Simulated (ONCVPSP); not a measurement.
**La (Z = 57): ONCV pseudisation with PBE, scalar-relativistic reference atom.**

* Element: lanthanum (La)
* Generator: ONCVPSP 4.0.1
* Type: optimised norm-conserving Vanderbilt (ONCV)
* Functional: PBE
* Relativity: scalar-relativistic
* Frozen core: [Xe]
* Valence charge: 3
* Reference configuration: 5d1 6s1 (charge +1)
* Partial waves: 6s: rc 2.80 bohr, ncon 4, nbas 7, qcut 2.8 1/bohr, 3 projectors, debl 3.5 Ha; p scattering state at 0.16 Ha: rc 2.75 bohr, ncon 4, nbas 7, qcut 3.2 1/bohr, 2 projectors, debl 3.7 Ha; 5d: rc 2.85 bohr, ncon 5, nbas 8, qcut 3.2 1/bohr, 2 projectors, debl 1.3 Ha; f scattering state at 0.19 Ha: rc 2.90 bohr, ncon 5, nbas 8, qcut 3.6 1/bohr, 2 projectors, debl 0.7 Ha
* Local potential: polynomial inside 1.85 bohr (lpopt 1, dvloc0 0 Ha)
* Core correction: Teter function, fcfact 3.25, rcfact 1.8

All-electron outer shells of the reference configuration (PBE, scalar-relativistic, ld1.x):

```json
{"shell": "5d", "level (eV)": "-8.51", "outermost node (bohr)": "0.95", "outermost maximum (bohr)": "2.19"}
{"shell": "6s", "level (eV)": "-8.34", "outermost node (bohr)": "1.85", "outermost maximum (bohr)": "3.60"}
```

Problem. Does the generator finish with these settings?

Solution. No. ONCVPSP 4.0.1 stopped with "optimize: ERROR ps0norm > uunorm, code will stop": the continuity conditions at rc already need more norm inside rc than the all-electron wave has, so norm conservation cannot be met. It happened in the s channel.

Time and hardware: the ONCVPSP run behind this lasted 0.96 s of wall time on one thread (processor not recorded).
